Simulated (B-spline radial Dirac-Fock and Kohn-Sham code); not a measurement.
Z = 84 (polonium), transition energy 422 keV. Method: a Dirac-Hartree-Slater potential of the neutral atom with a Latter tail (no hole, which puts coefficients of high multipoles low close above an edge), finite nucleus with surface currents. Computed with a radial atomic solver. Subshells that would emit electrons below 1 keV are left out.

Problem. A pure transition shows α(K) = 0.0121, L1/L2 = 6.08 and L1/L3 = 8.66. What is its multipolarity?
A. M4
B. E4
C. E3
D. M1
E. M3
F. M2
G. E1
H. E2

Solution. G. For comparison, α(K), L1/L2, L1/L3 are E2 0.0316, 0.802, 2.09; E3 0.0813, 0.338, 1.24; E4 0.206, 0.228, 0.974; M1 0.164, 9.39, 149; M2 0.475, 6.72, 20.8; M3 1.13, 4.77, 4.89; M4 2.64, 3.65, 2.09.
